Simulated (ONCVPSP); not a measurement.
PBE ONCV dataset for Eu, scalar-relativistic all-electron reference.

The input file (ONCVPSP 4.0.1):

```
# ATOM AND REFERENCE CONFIGURATION
# atsym  z   nc   nv     iexc    psfile
  Eu 63.00    9    3        4      upf
#
#   n    l    f
    1    0    2.00
    2    0    2.00
    2    1    6.00
    3    0    2.00
    3    1    6.00
    3    2   10.00
    4    0    2.00
    4    1    6.00
    4    2   10.00
    4    3    7.00
    5    0    2.00
    5    1    6.00
#
# PSEUDOPOTENTIAL AND OPTIMIZATION
# lmax
    3
#
#   l,   rc,      ep,       ncon, nbas, qcut
    0    1.95    0.00    4    7    5.10
    1    1.95    0.00    3    8    6.50
    2    1.50    0.45    4    8    5.50
    3    1.10    0.00    4    8   17.60
#
# LOCAL POTENTIAL
# lloc, lpopt,  rc(5),   dvloc0
    4    5    0.70    0.00
#
# VANDERBILT-KLEINMAN-BYLANDER PROJECTORs
# l, nproj, debl
    0    2    0.60
    1    3    2.90
    2    2    3.40
    3    2    4.00
#
# MODEL CORE CHARGE
# icmod, fcfact, rcfact
    3    4.00    1.40
#
# LOG DERIVATIVE ANALYSIS
# epsh1, epsh2, depsh
   -4.00    5.00    0.02
#
# OUTPUT GRID
# rlmax, drl
    6.00    0.01
#
# TEST CONFIGURATIONS
# ncnf
    4
# nvcnf
#   n    l    f
    4
    4    3    7.00
    5    0    2.00
    5    1    6.00
    6    0    2.00
#
    4
    4    3    7.00
    5    0    2.00
    5    1    6.00
    6    0    1.00
#
    3
    4    3    6.00
    5    0    2.00
    5    1    6.00
#
    4
    4    3    6.00
    5    0    2.00
    5    1    6.00
    6    0    2.00
#
```

Command:

```bash
oncvpsp.x < Eu.dat > Eu.out
```

Output (shortened: citation, most of the input echo, consistency checks and plot data are left out):

```
[... start of the log left out ...]

   3   2       -0.500954       -0.456385    152.31

   4   3       -0.593420       -0.584260    317.79

 Testing for highly-localized positive-energy ghosts
       l    <radius>/rc     E Basis Diag.   E Cutoff

       0        0.853007        4.356131     49.78  WARNING - GHOST(+)

       2        0.339497        3.159541    152.31  WARNING - GHOST(+)

Test configuration 0

   n   l     f        eae           eps        diff
   1   0  2.0000-1778.11562672
   2   0  2.0000 -292.40004788
   2   1  6.0000 -260.55420312
   3   0  2.0000  -64.72602760
   3   1  6.0000  -54.81702434
   3   2 10.0000  -41.57735079
   4   0  2.0000  -13.24413259
   4   1  6.0000   -9.98569517
   4   2 10.0000   -5.44801597
   4   3  7.0000   -0.59344698   -0.59342038    2.66D-05
   5   0  2.0000   -2.14007185   -2.14007275   -9.00D-07
   5   1  6.0000   -1.36954425   -1.36953649    7.77D-06

    Total energies and differences
      AE_ref= -1.08434291D+04  AE_tst= -1.08434291D+04  dif=  0.00D+00
      PS_ref= -9.45456881D+01  PS_tst= -9.45456881D+01  dif=  9.95D-14
      PSP excitation error= -9.95D-14

Test configuration 1

sratom123: lschfb convergence ERROR n,l,iter=   4   3   4
```

The run stopped because the all-electron bound-state solver failed for one shell.

The run took about 2.4 s on one core of a shared server CPU.
